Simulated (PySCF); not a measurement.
Can point charges reproduce the dipole moment of `C#CC[SiH3]`?

Coordinates (GFN2-xTB, Å) and charges (e) from the PBE0/pcSseg-1 density (PySCF):

```tsv
atom	x	y	z	Mulliken	IAO	Hirshfeld	ESP-fitted
C1	2.363	-0.284	-0.020	-0.3701	-0.2692	-0.1345	-0.5317
C2	1.280	0.219	0.072	+0.1352	-0.0227	-0.0451	+0.0984
C3	-0.033	0.803	0.178	-0.4529	-0.5507	-0.1372	-0.2943
Si4	-1.407	-0.489	-0.140	+0.5325	+0.6334	+0.3321	+0.4578
H5	3.318	-0.710	-0.097	+0.0386	+0.1986	+0.0873	+0.3273
H6	-0.148	1.235	1.175	+0.1764	+0.1777	+0.0590	+0.1310
H7	-0.114	1.621	-0.543	+0.1764	+0.1777	+0.0590	+0.1328
H8	-2.695	0.199	-0.011	-0.0913	-0.1218	-0.0772	-0.1282
H9	-1.254	-1.031	-1.490	-0.0723	-0.1115	-0.0717	-0.0966
H10	-1.302	-1.558	0.853	-0.0723	-0.1115	-0.0717	-0.0965
```

Task: Form Σ q r in debye for every column and set it beside the full dipole.

Result: The full density gives (-0.57, 0.38, 0.07) D, 0.69 D in size; dipole vectors point from the negative to the positive end.

| scheme | μx | μy | μz | size (D) | share of the full size (%) | angle to the full dipole (°) |
| --- | --- | --- | --- | --- | --- | --- |
| Mulliken | -4.43 | 0.75 | 0.08 | 4.50 | 653 | 25 |
| IAO | -1.50 | -0.24 | -0.08 | 1.52 | 221 | 44 |
| Hirshfeld | -0.83 | 0.16 | 0.02 | 0.84 | 123 | 24 |
| ESP-fitted | -0.58 | 0.39 | 0.07 | 0.70 | 102 | 1 |

Task: Which set comes closest?

Result: Length of the difference vector: ESP-fitted 0.02 D, Hirshfeld 0.35 D, IAO 1.13 D, Mulliken 3.88 D. Closest: ESP-fitted. 

Task: What is left for the Hirshfeld atoms' own dipoles?

Result: The Hirshfeld atoms' densities add up to the full density, so μ = Σ q r + Σ (atomic dipoles). The atomic dipoles sum to (-0.57, 0.38, 0.07) − (-0.83, 0.16, 0.02) = (0.26, 0.22, 0.05) D, 0.35 D in size.

Task: With the origin at the mean of the coordinates, (0.001, 0.000, -0.002) Å, which are the largest single terms, by size, of the ESP-fitted dipole along the direction of the full one?

Result: C1 +5.38, H5 -4.94, Si4 +1.92, H8 -1.44, C3 -0.70 D; all 10 atoms together +0.70 D. The single terms depend on the origin, their sum doesn't.

Task: Give the size of the full dipole in other units.

Result: 0.69 D = 0.271 au = 0.143 e·Å = 2.30 × 10⁻³⁰ C·m.

Geometry: GFN2-xTB; no solvent, vibrations or thermal averaging.

These values come from a run that also computed NMR shieldings. Cost: about 24 s of CPU time on one thread (with the writing of density and orbital grids); the machine was shared, so the figure is rough.
